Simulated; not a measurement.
Charge is removed step by step from the 4s1/2 level of the radium ion Ra2+, starting from [Rn]. Calculated with a radial shooting solver on a logarithmic mesh with Libxc functionals: Dirac Kohn-Sham, PBEsol, spin-unpolarised, spherical densities, finite nucleus; Fermi nuclear charge, rms radius 5.7211 fm.

| removed (e) | E - E(0) (eV) | eigenvalue (eV) | E minus straight line (eV) |
|---|---|---|---|
| 0 | 0.000 | -1171.9 | 0.000 |
| 0.125 | 146.80 | -1176.9 | -2.176 |
| 0.25 | 294.21 | -1181.8 | -3.737 |
| 0.375 | 442.25 | -1186.8 | -4.678 |
| 0.5 | 590.90 | -1191.7 | -4.999 |
| 0.625 | 740.18 | -1196.7 | -4.694 |
| 0.75 | 890.09 | -1201.8 | -3.761 |
| 0.875 | 1040.6 | -1206.8 | -2.197 |
| 1 | 1191.8 | -1211.9 | 0.000 |

Removing the whole electron costs 1191.8 eV by Delta-SCF, against 1171.9 eV from minus the eigenvalue at the starting occupation. Slater's transition state (half an electron removed) gives 1191.7 eV. Integrating minus the eigenvalue over the occupation (Janak's theorem) gives 1191.8 eV. The mean slope of the eigenvalue, de/dn, is 40.0 eV per electron.

Cost: 9 timed runs behind this needed 0.17 to 0.2 s of wall time each (median 0.18 s), on one thread (processor not recorded).
